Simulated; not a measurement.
Species: Ac75+. Configuration: [Ne] 3s2 3p2 (the NIST ground configuration). Calculated with a radial shooting solver on a logarithmic mesh with Libxc functionals: non-relativistic Kohn-Sham, TPSS, spin-polarised, spherical densities, point nucleus; open shells are filled with parallel spins first (spin-orbit coupling, left out, can overturn this in heavy ions); meta-GGA in the generalised Kohn-Sham scheme; relativity is left out, which matters for an element this heavy.

Normalised radial functions P(r) = r R(r), r in bohr:

```
   r/bohr * 2p up, o 2p down (the largest magnitude, 4.04, reaches the edge; | marks zero, & curves that meet)
0.0007009 &
 0.000784 &
0.0008699 &
 0.000973 &
  0.00108 &
 0.001208 &
  0.00134 &
 0.001499 &
 0.001676 &
  0.00186 |&
 0.002081 |&
 0.002309 |&
 0.002582 |&
 0.002865 |&
 0.003205 | &
 0.003556 | &
 0.003977 |  &
 0.004449 |  &
 0.004936 |   &
 0.005521 |    &
 0.006127 |    &
 0.006853 |      &
 0.007604 |       &
 0.008505 |         &
 0.009437 |          &
  0.01056 |            &
  0.01181 |               &
   0.0131 |                 &
  0.01465 |                     &
  0.01626 |                        &
  0.01819 |                           &
  0.02018 |                               &
  0.02257 |                                   &
  0.02504 |                                       &
  0.02801 |                                           &
  0.03133 |                                               &
  0.03477 |                                                  &
  0.03889 |                                                    &
  0.04315 |                                                      &
  0.04826 |                                                      &
  0.05355 |                                                     &
   0.0599 |                                                   &
  0.06646 |                                               &
  0.07434 |                                          &
  0.08315 |                                    &
  0.09226 |                              &
   0.1032 |                        &
   0.1145 |                  &
   0.1281 |             &
   0.1421 |        &
    0.159 |     &
   0.1764 |   &
   0.1973 | &
   0.2207 |&
   0.2448 &
   0.2739 &
   0.3039 &
   0.3399 &
   0.3771 &
   0.4218 &
   0.4681 &
   0.5236 &
```

2p up: eigenvalue -22120 eV, 0 radial nodes, <r> = 0.0593 bohr, 90 % of the charge inside 0.0952 bohr. 2p down: eigenvalue -22111 eV, 0 radial nodes, <r> = 0.0593 bohr, 90 % of the charge inside 0.0952 bohr.

Timing: the calculation behind this took 0.08 s of wall time on one thread (processor not recorded).
